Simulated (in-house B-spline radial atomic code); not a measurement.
**The mendelevium ion Md³⁺: [Xe] 4f14 5d10 (5f5/2)4 (5f7/2)8 6s2 (6p1/2)2 (6p3/2)3 (8p1/2)1 (an excited or competing configuration)**

All numbers are computed (Dirac-Hartree-Fock, average of the jj configuration; Fermi nucleus of rms radius 5.89206 fm) with a B-spline radial code for spherical atoms, not measured.

Screening seen three ways: the hydrogenic charge with the same mean radius, Z_r = [3n² - l(l+1)]/(2<r>), the one with the same energy, Z_e = n√(-2ε), and Slater's rules. Values are occupation-weighted means over j. An effective charge above Z reflects the relativistic contraction of the inner shells.

| shell | electrons | ε (eV) | <r> (bohr) | Z_r | Z_e | Slater |
| --- | --- | --- | --- | --- | --- | --- |
| 1s | 2 | -146710 | 0.01181 | 127.00 | 103.84 | 100.70 |
| 2s | 2 | -28665 | 0.04864 | 123.36 | 91.80 | 96.85 |
| 2p | 6 | -23606 | 0.0465 | 107.53 | 83.31 | 96.85 |
| 3s | 2 | -7567.9 | 0.1273 | 106.09 | 70.75 | 89.75 |
| 3p | 6 | -6153.9 | 0.1326 | 94.30 | 63.80 | 89.75 |
| 3d | 10 | -4826.9 | 0.1232 | 85.21 | 56.51 | 79.85 |
| 4s | 2 | -2106.7 | 0.2744 | 87.46 | 49.77 | 73.25 |
| 4p | 6 | -1633.1 | 0.2966 | 77.54 | 43.82 | 73.25 |
| 4d | 10 | -1135.4 | 0.3094 | 67.86 | 36.54 | 61.85 |
| 4f | 14 | -674.03 | 0.2994 | 60.13 | 28.15 | 50.45 |
| 5s | 2 | -533.87 | 0.5607 | 66.88 | 31.32 | 43.35 |
| 5p | 6 | -377.54 | 0.6302 | 57.92 | 26.34 | 43.35 |
| 5d | 10 | -204.35 | 0.7332 | 47.05 | 19.38 | 29.85 |
| 6s | 2 | -111.72 | 1.224 | 44.12 | 17.19 | 13.40 |
| 6p | 5 | -71.969 | 1.471 | 36.02 | 13.80 | 13.40 |
| 5f | 12 | -53.105 | 1.009 | 31.21 | 9.88 | 19.15 |
| 8p | 1 | -13.027 | 6.156 | 15.43 | 7.83 | 4.00 |

The least bound orbital is 8p1/2 at -13.03 eV, and it is also the most diffuse (<r> = 6.156 bohr).

For the 1s electron the small component carries 15.9 % of the norm, the zero-frequency Breit interaction raises the level by 713 eV, self-energy by 518.4 eV, and vacuum polarisation lowers it by 149.9 eV.

The calculation behind this took 1.3 s of wall time on one thread (processor not recorded).
